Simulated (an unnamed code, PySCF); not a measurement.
CH₃AlBr₂, singlet, geometry from GFN2-xTB (such geometries of metal compounds can be far from the true shape), with bond 5-4 at 2.4 times its length. Base run: CASSCF(2,2)/STO-3G (PySCF).

The PySCF input:
```python
from pyscf import gto, scf, mcscf
import numpy

mol = gto.M(
    atom='''
Al    0.57518319   -0.16996298    0.35064613
Br   -1.23967280   -1.51906829    0.32796055
Br    0.42600957    1.76048967   -0.81695090
C     2.21870083   -0.65963579    1.32903123
H     3.30747909    1.41491691    2.51812054
H     2.98760578   -1.06743485    0.66422614
H     2.02866231   -1.41974130    2.09336432
''',
    basis='sto-3g',
    verbose=4,
)

mf = scf.RHF(mol)
mf.kernel()
mc = mcscf.CASSCF(mf, 2, 2)
mc.fix_spin_(ss=0.0)
mc.kernel()
occ = numpy.linalg.eigvalsh(mc.fcisolver.make_rdm1(mc.ci, mc.ncas, mc.nelecas))[::-1]
ss = mc.fcisolver.spin_square(mc.ci, mc.ncas, mc.nelecas)[0]
print('natural occupations', occ.round(4), ' <S^2>', round(ss, 4))
```

Programs used: unnamed code, PySCF; a row that names a program was run with it.

Variants of this job, named by their change:

```json
[
 {"change": "base", "ΔE vs base (mEh)": "0.000", "natural occupations": "1.30 0.70", "<S^2> of the state": "0.00", "outcome": "converged"},
 {"change": "active space = 10 electrons, 9 orbitals", "ΔE vs base (mEh)": "-", "natural occupations": "-", "<S^2> of the state": "-", "outcome": "not converged"},
 {"change": "active space = 4 electrons, 5 orbitals", "ΔE vs base (mEh)": "___", "natural occupations": "___", "<S^2> of the state": "0.00", "outcome": "converged"},
 {"change": "active space = 4 electrons, 3 orbitals", "ΔE vs base (mEh)": "0.000", "natural occupations": "2.00 1.30 0.70", "<S^2> of the state": "0.00", "outcome": "converged"},
 {"change": "code = unnamed", "ΔE vs base (mEh)": "0.006", "natural occupations": "-", "<S^2> of the state": "-", "outcome": "converged"},
 {"change": "conv_tol = 1e-5", "ΔE vs base (mEh)": "0.000", "natural occupations": "1.30 0.70", "<S^2> of the state": "0.00", "outcome": "converged"},
 {"change": "orbitals = fixed (CASCI)", "ΔE vs base (mEh)": "___", "natural occupations": "___", "<S^2> of the state": "0.00", "outcome": "converged"},
 {"change": "active space = 8 electrons, 9 orbitals", "ΔE vs base (mEh)": "-", "natural occupations": "-", "<S^2> of the state": "-", "outcome": "not converged"},
 {"change": "solver = newton", "ΔE vs base (mEh)": "0.000", "natural occupations": "1.30 0.70", "<S^2> of the state": "0.00", "outcome": "converged"},
 {"change": "state_average = 2 states", "ΔE vs base (mEh)": "0.044", "natural occupations": "-", "<S^2> of the state": "-", "outcome": "converged"},
 {"change": "start = MP2 natural orbitals", "ΔE vs base (mEh)": "0.000", "natural occupations": "1.30 0.70", "<S^2> of the state": "0.00", "outcome": "converged"}
]
```

Q: What belongs in the gaps?

A: 
- active space = 4 electrons, 5 orbitals, ΔE vs base (mEh): -17.095
- active space = 4 electrons, 5 orbitals, natural occupations: 1.97 1.30 0.69 0.03 0.00
- orbitals = fixed (CASCI), ΔE vs base (mEh): 19.118
- orbitals = fixed (CASCI), natural occupations: 1.32 0.68

Active orbitals are taken around the Fermi level unless the row says otherwise; CASSCF can end in different local minima, and two programs can end on different orbitals. State-averaged rows give the lowest state.
